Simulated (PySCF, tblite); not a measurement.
Isomers of C9H9PSi, one GFN2-xTB conformer each. Single-point energies are computed at PBE0/pcSseg-1 (PySCF, gas phase, no added dispersion term), electronic only.

```tsv
SMILES	GFN2-xTB relative energy (kJ/mol)
[SiH3]c1ccpc2ccccc12	1.9
[SiH3]c1cpc2ccccc2c1	0.0
```

**Question.** What does PBE0/pcSseg-1 give for the same structures?

**Answer.** 
| SMILES | PBE0/pcSseg-1 E (Eh) | PBE0/pcSseg-1 (kJ/mol) | GFN2-xTB (kJ/mol) | point group |
| --- | --- | --- | --- | --- |
| [SiH3]c1cpc2ccccc2c1 | -978.47306 | 0.0 | 0.0 | – |
| [SiH3]c1ccpc2ccccc12 | -978.47151 | 4.1 | 1.9 | Cs |

Both levels put the same isomer lowest. Neighbours about 10 kJ/mol apart or less ([SiH3]c1cpc2ccccc2c1 and [SiH3]c1ccpc2ccccc12) can change places with a better method, another conformer or zero-point energy.

**Question.** Which frontier levels, dipoles and rotational constants go with these structures?

**Answer.** 
| SMILES | HOMO (eV, PBE0/pcSseg-1) | LUMO (eV) | dipole (D) | A, B, C (MHz) |
| --- | --- | --- | --- | --- |
| [SiH3]c1cpc2ccccc2c1 | -6.46 | -2.03 | 1.67 | 1744, 566.3, 429.6 |
| [SiH3]c1ccpc2ccccc12 | -6.50 | -2.16 | 1.04 | 1098, 866.2, 486.9 |

**Question.** What happens when harmonic zero-point energies from GFN2-xTB frequencies are added?

**Answer.** 
| SMILES | ZPE (kJ/mol) | electronic (kJ/mol) | with ZPE (kJ/mol) |
| --- | --- | --- | --- |
| [SiH3]c1cpc2ccccc2c1 | 369.4 | 0.0 | 0.0 |
| [SiH3]c1ccpc2ccccc12 | 370.6 | 4.1 | 5.2 |

The zero-point energies span 1.2 kJ/mol. The order is unchanged.

Wall time of the runs with 20 atoms in the input: PBE0/pcSseg-1 NMR shielding in PySCF (2 runs), 55 to 61 s each. They ran on one thread of Arm Neoverse V2. The times give a sense of scale. The hosts were shared with other jobs.
